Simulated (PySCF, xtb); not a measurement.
C3H6O2Si, SMILES C=C1OC([SiH3])O1.

GFN2-xTB (xtb) at its own geometry gives an orbital gap of 4.28 eV and a dipole moment of 1.86 D.

Geometry optimised at PBE0-D3(BJ)/def2-SVP. The structure was generated by enumeration, and PubChem lists no compound with its InChIKey, so it may never have been made.

Question: What does PBE/def2-TZVP in PySCF give? (An estimate is asked for; the answer gives what the named calculation found.)

Answer: gap 4.36 eV (levels -5.09 and -0.73 eV), dipole 1.67 D.
